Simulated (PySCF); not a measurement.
Rn⁷⁴⁺ (radon, charge +74): Hartree-Fock from Schrödinger to Dirac-Coulomb-Breit

Occupied: 1s1/2, 2s1/2, 2p1/2, 2p3/2, 3s1/2. Hartree-Fock calculated with PySCF 2.14 in an uncontracted even-tempered set (19 s from 13 bohr⁻², ratio 2.3; 16 p from 15 bohr⁻², ratio 2.3), Gaussian nucleus throughout. NR is non-relativistic, sf-X2C the spin-free one-electron X2C Hamiltonian, X2C adds the bare one-electron spin-orbit term, X2C-SNSO screens it by Boettger's factors, DC is four-component Dirac-Coulomb, and the Gaunt and Breit terms are added at first order (total energies over the DC spinors, levels after relaxing the spinors in that mean field). QED terms are absent. Levels marked empty are virtual spinors of this ion; the basis has s and p functions only, so 3d, which can lie below the n = 4 levels, is absent.

```json
{"Hamiltonian": "NR", "E (hartree)": "-14725.3126"}
{"Hamiltonian": "sf-X2C", "E (hartree)": "-16238.6337"}
{"Hamiltonian": "X2C", "E (hartree)": "-16281.9019"}
{"Hamiltonian": "X2C-SNSO", "E (hartree)": "-16279.6839"}
{"Hamiltonian": "DC", "E (hartree)": "-16289.7702"}
{"Hamiltonian": "DC+Gaunt", "E (hartree)": "-16265.3515"}
{"Hamiltonian": "DC+Breit", "E (hartree)": "-16267.4550"}
```

| level (eV) | NR | sf-X2C | X2C | X2C-SNSO | DC | DC+Gaunt | DC+Breit |
| --- | --- | --- | --- | --- | --- | --- | --- |
| 1s1/2 | -94695.6 | -106051.0 | -106010.8 | -106012.9 | -106164.9 | -105768.8 | -105794.7 |
| 2s1/2 | -21548.1 | -24861.3 | -24851.3 | -24851.8 | -24875.7 | -24829.8 | -24833.5 |
| 2p1/2 | -21079.9 | -22149.4 | -24279.8 | -24216.9 | -24236.9 | -24158.0 | -24165.2 |
| 2p3/2 | -21079.9 | -22149.4 | -21367.9 | -21384.7 | -21400.1 | -21350.5 | -21357.8 |
| 3s1/2 | -9084.4 | -10138.5 | -10136.8 | -10136.9 | -10142.7 | -10130.3 | -10131.8 |
| 3p1/2 (empty) | -8808.1 | -9240.6 | -9809.7 | -9793.2 | -9798.5 | -9778.3 | -9780.8 |
| 3p3/2 (empty) | -8808.1 | -9240.6 | -9026.9 | -9031.6 | -9034.9 | -9022.0 | -9024.7 |
| 4s1/2 (empty) | -4925.1 | -5369.2 | -5368.5 | -5368.6 | -5370.8 | -5366.0 | -5366.7 |

How large are the two-electron picture-change error of X2C and the Breit correction in the total energy?

X2C-1e lies 7.8683 hartree above Dirac-Coulomb; Gaunt adds 24.4187 and the full Breit term 22.3152 hartree.

```tsv
interval (eV)	X2C	X2C-SNSO	DC	DC+Gaunt	DC+Breit
2p3/2 − 2p1/2	2912	2832	2837	2808	2807
3p3/2 − 3p1/2	782.8	761.7	763.6	756.2	756.2
```

Weight of the small component: 1s1/2 0.109, 2s1/2 0.0260, 2p1/2 0.0259, 2p3/2 0.0227, 3s1/2 0.0103, 3p1/2 0.0101, 3p3/2 0.00927, 4s1/2 0.00530.

Koopmans' value for the highest occupied level at DC+Breit: 10131.8 eV, against an ionisation energy of 10120 ± 90 eV (theoretical estimate listed by NIST; NIST Atomic Spectra Database, ionization energies); the former lacks relaxation, correlation, QED and recoil.

The whole ladder took 110 s of wall time on 1 thread of AMD EPYC 9R45 96-Core Processor (shared host), launched as `OMP_NUM_THREADS=1 python relrun2.py TASK.json OUT` (a driver that calls PySCF for each Hamiltonian).
